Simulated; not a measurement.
Results of a calculation; reference values are marked as such.
All-electron atom: Dy XII in [Kr] 4d10 4f5 5s2 5p2 (not the ground configuration). Code: a radial shooting solver on a logarithmic mesh with Libxc functionals. Model: scalar-relativistic Kohn-Sham, BLYP, spin-polarised, spherical densities, finite nucleus; open shells are filled with parallel spins first (spin-orbit coupling, left out, can overturn this in heavy ions); Fermi nuclear charge, rms radius 5.2218 fm.

X-ray form factor f0, the Fourier transform of the density (f0(0) = 55):

sin(theta)/lambda (1/angstrom),f0 (electrons)
0.05,54.703
0.1,53.833
0.15,52.453
0.2,50.658
0.25,48.557
0.3,46.264
0.4,41.497
0.5,36.948
0.6,32.894
0.8,26.423
1,21.835
1.25,18.089
1.5,15.679
2,12.131

Cost: the calculation behind this took 0.23 s (wall time) on one thread (processor not recorded).
